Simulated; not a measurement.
Results of a calculation; reference values are marked as such.
These are the eigenvalues of the occupied orbitals of an atom or ion with whole-number occupations (eV). Level of theory: scalar-relativistic Kohn-Sham, exchange-only B88, spin-polarised, spherical densities, point nucleus (a radial shooting solver on a logarithmic mesh with Libxc functionals).

1s: -104264.4
2s: -19170.39
2p: -16146.46
3s: -4763.340
3p: -3914.318
3d: -3129.092
4s: -1176.683
4p: -899.0425
4d: -603.2128
4f: -283.4471
5s: -253.4892
5p: -170.5985
5d: -80.1915
6s: -46.0470
6p: -27.5193

Which element is it, and in what charge state? The configuration may be excited. Open shells, if any, are filled with parallel spins first.

Answer. Z = 88, radium, charge +2: Ra2+ in [Rn]. The list shows which subshells hold electrons but not how many an open one holds; the 1s level, -3831.6 hartree, gives Z - s = 87.5 by -(Z - s)^2/2, which with screening and relativity narrows Z to a few neighbours, and the depths of the outer levels then fix element, charge and occupations together.

Time and hardware: the run behind this took 0.27 s on one thread (processor not recorded).
